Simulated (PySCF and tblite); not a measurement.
The numbers below are computed, except where a source is named.
4 regioisomers of C₇H₁₂:

| isomer | SMILES |
| --- | --- |
| A | [CH3:1][C@H:2]1[C@@H:3]2[CH2:4][CH2:5][CH2:6][C@H:7]12 |
| B | [CH3:1][C@@:2]12[CH2:3][CH2:4][CH2:5][C@@H:6]1[CH2:7]2 |
| C | [CH3:1][C@@H:2]1[CH2:3][C@@H:4]2[CH2:5][C@@H:6]2[CH2:7]1 |
| D | [CH3:1][C@@H:2]1[CH2:3][CH2:4][C@@H:5]2[CH2:6][C@H:7]12 |

Each isomer is a Boltzmann average at 298.15 K over at most 4 conformers: GFN2-xTB geometries, energies PBE0/def2-SVP (IEF-PCM, cyclohexane) (D3(BJ) added where defined), GIAO shieldings mPW1PW91/pcSseg-1 (IEF-PCM, cyclohexane), GFN2-xTB thermal terms. Programs: PySCF with density fitting and tblite.

Question: What shifts does each isomer give (ppm; of two unlike H on one atom, a is the less shielded)?

Answer: 
A: ¹H (against TMS): 1.80 (H4a/H6a, 2H), 1.80 (H4b/H6b, 2H), 1.55 (H5a, 1H), 1.21 (H5b, 1H), 1.05 (H1, 3H), 0.91 (H3/H7, 2H), 0.30 (H2, 1H). ¹³C (against TMS): 31.7 (C4/C6), 29.2 (C3/C7), 25.0 (C5), 19.4 (C1), 16.7 (C2).

B: ¹H (against TMS): 1.89 (H5a, 1H), 1.75 (H5b, 1H), 1.73 (H3a, 1H), 1.63 (H3b, 1H), 1.60 (H4a, 1H), 1.30 (H1, 3H), 1.30 (H4b, 1H), 0.91 (H6, 1H), 0.21 (H7a, 1H), 0.21 (H7b, 1H). ¹³C (against TMS): 37.6 (C3), 32.1 (C5), 28.1 (C2), 28.0 (C6), 25.1 (C4), 23.6 (C1), 15.1 (C7).

C: ¹H (against TMS): 2.36 (H2, 1H), 2.28 (H3a/H7a, 2H), 1.32 (H4/H6, 2H), 1.18 (H3b/H7b, 2H), 0.89 (H1, 3H), 0.69 (H5a, 1H), -0.18 (H5b, 1H). ¹³C (against TMS): 41.5 (C3/C7), 40.7 (C2), 26.4 (C1), 23.9 (C4/C6), 18.7 (C5).

D: ¹H (against TMS): 2.23 (H2, 1H), 1.90 (H4a, 1H), 1.80 (H4b, 1H), 1.59 (H3a, 1H), 1.24 (H5, 1H), 1.20 (H7, 1H), 1.05 (H1, 3H), 0.72 (H3b, 1H), 0.22 (H6a, 1H), 0.03 (H6b, 1H). ¹³C (against TMS): 38.9 (C2), 32.3 (C4), 31.8 (C3), 26.8 (C7), 21.1 (C5), 20.3 (C1), 5.6 (C6).

Shifts are unscaled: against experiment ¹³C can be off by 15 ppm or more and ¹H by 0.8 ppm.

The calculation behind this (19 atoms in its input) took 3.7 min of wall time on one thread of Arm Neoverse V2, with a peak memory of 1.1 GiB. The host was shared with other jobs, which can slow a run.
